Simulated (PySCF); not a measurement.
Molfile (atoms numbered from 1):
```
C5H10GeO
     RDKit          3D

 17 16  0  0  0  0  0  0  0  0999 V2000
   -1.5431    1.7841    0.1661 C   0  0  0  0  0  0  0  0  0  0  0  0
   -1.6576    0.4576    0.2468 C   0  0  0  0  0  0  0  0  0  0  0  0
   -1.0681   -0.5261   -0.7246 C   0  0  0  0  0  0  0  0  0  0  0  0
   -0.3813   -1.6887   -0.0691 C   0  0  0  0  0  0  0  0  0  0  0  0
    0.9433   -1.8504    0.0445 C   0  0  0  0  0  0  0  0  0  0  0  0
    1.8975   -1.0083   -0.4032 O   0  0  0  0  0  0  0  0  0  0  0  0
    2.1642    0.6647    0.2051 Ge  0  0  0  0  0  4  0  0  0  0  0  0
   -2.0082    2.4435    0.9036 H   0  0  0  0  0  0  0  0  0  0  0  0
   -0.9836    2.2614   -0.6452 H   0  0  0  0  0  0  0  0  0  0  0  0
   -2.2268    0.0233    1.0787 H   0  0  0  0  0  0  0  0  0  0  0  0
   -0.3778   -0.0095   -1.4109 H   0  0  0  0  0  0  0  0  0  0  0  0
   -1.8862   -0.9204   -1.3558 H   0  0  0  0  0  0  0  0  0  0  0  0
   -1.0064   -2.4841    0.3481 H   0  0  0  0  0  0  0  0  0  0  0  0
    1.3477   -2.7641    0.5012 H   0  0  0  0  0  0  0  0  0  0  0  0
    1.5511    1.6542   -0.7981 H   0  0  0  0  0  0  0  0  0  0  0  0
    3.6925    0.8128    0.2481 H   0  0  0  0  0  0  0  0  0  0  0  0
    1.5166    0.7676    1.5933 H   0  0  0  0  0  0  0  0  0  0  0  0
  1  2  2  0
  2  3  1  0
  3  4  1  0
  4  5  2  0
  5  6  1  0
  6  7  1  0
  1  8  1  0
  1  9  1  0
  2 10  1  0
  3 11  1  0
  3 12  1  0
  4 13  1  0
  5 14  1  0
  7 15  1  0
  7 16  1  0
  7 17  1  0
M  END
```

Geometry: PBE0-D3(BJ)/def2-SVP; GIAO absolute shieldings from PySCF, gas phase, non-relativistic, averaged over equivalent atoms.

At PBE0/pcSseg-1 (193 basis functions, 32 s wall time on 1 thread of an Arm Neoverse V1, shared host):
```json
{"atoms": "C5", "σ (ppm)": "27.0"}
{"atoms": "C2", "σ (ppm)": "35.3"}
{"atoms": "C1", "σ (ppm)": "63.2"}
{"atoms": "C4", "σ (ppm)": "68.4"}
{"atoms": "C3", "σ (ppm)": "151.6"}
{"atoms": "O6", "σ (ppm)": "251.3"}
{"atoms": "Ge7", "σ (ppm)": "1379.9"}
{"atoms": "H14", "σ (ppm)": "24.67"}
{"atoms": "H10", "σ (ppm)": "25.34"}
{"atoms": "H9", "σ (ppm)": "25.92"}
{"atoms": "H15/H16/H17", "σ (ppm)": "26.06"}
{"atoms": "H8", "σ (ppm)": "26.06"}
{"atoms": "H13", "σ (ppm)": "26.42"}
{"atoms": "H11/H12", "σ (ppm)": "28.43"}
```

Q: What do these become at PBE/pcSseg-1?

A: 
```tsv
atoms	σ at PBE/pcSseg-1	change
C5	24.1	-2.9
C2	32.5	-2.8
C1	61.3	-1.9
C4	64.9	-3.5
C3	144.8	-6.8
O6	232.3	-19.0
Ge7	1314.5	-65.4
H14	24.52	-0.15
H10	25.27	-0.07
H9	25.91	-0.01
H15/H16/H17	25.78	-0.28
H8	26.07	+0.01
H13	26.35	-0.07
H11/H12	28.27	-0.16
```

The largest change is at Ge7 (germanium bonded to O, 3 H). Cost: 193 basis functions, 40 s wall time on 1 thread of an Arm Neoverse V1, shared host. The order of the carbon signals is the same at both levels.

Relativistic effects, spin–orbit coupling among them, are left out; they matter for Ge and for the light atoms bonded to it.
